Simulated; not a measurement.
Species: CH₃Br₃GeO, net charge 0, singlet state. 
Geometry from a B3LYP-D3(BJ)/def2-TZVP optimisation:
```xyz
9

C     -2.9688    -0.0931    -0.1725
O     -1.7741    -0.1899    -0.9523
Ge    -0.2017    -0.0331    -0.1812
Br     0.0592    -1.6736     1.4244
Br     1.3445    -0.2627    -1.8512
Br    -0.0231     2.0320     0.8388
H     -3.0500     0.8842     0.3093
H     -3.8007    -0.2208    -0.8634
H     -3.0109    -0.8770     0.5876
```

Wanted: vertical triplet-singlet gap (E(triplet) - E(singlet); each state is the SCF solution reached for its spin; for the triplet the Hartree-Fock reference is unstable and T1 is 0.029), in kcal/mol. Cores are frozen in the correlated levels unless marked. Open shells are spin-unrestricted. Spin-orbit coupling is left out. Frozen are the shells of the preceding noble gas and the d and f shells that filled before the atom's block. No relativistic terms. CBS(X,Y): correlation extrapolated as X^-3; Hartree-Fock from the larger set. The program attaches cautions to a run behind CCSD/aug-cc-pVDZ: other roots. The program attaches cautions to a run behind CCSD(T)/aug-cc-pVDZ: other roots.

```csv
level,program,vertical triplet-singlet gap (kcal/mol)
HF/aug-cc-pVTZ,unnamed code,121.7
HF/aug-cc-pVQZ,unnamed code,121.7
SVWN5/def2-TZVPD,unnamed code,89.9
PBE/def2-TZVPD,unnamed code,91.5
r2SCAN/def2-TZVPD,unnamed code,99.2
B3LYP/def2-TZVPD,unnamed code,101.8
PBE0/def2-TZVPD,unnamed code,106.6
BHLYP/def2-TZVPD,unnamed code,116.6
CAM-B3LYP/def2-TZVPD,unnamed code,113.1
wB97M-V/def2-TZVPD,unnamed code,118.7
wB97X-V/def2-TZVPD,unnamed code,121.8
B2PLYP/def2-TZVPD,unnamed code,114.2
RI-MP2/aug-cc-pVTZ,unnamed code,130.5
RI-MP2/aug-cc-pVQZ,unnamed code,131.5
"RI-MP2/CBS(aug-cc-pVTZ,aug-cc-pVQZ)",unnamed code,132.2
CCSD/aug-cc-pVDZ,unnamed code,123.5
CCSD(T)/aug-cc-pVDZ,unnamed code,120.8
```
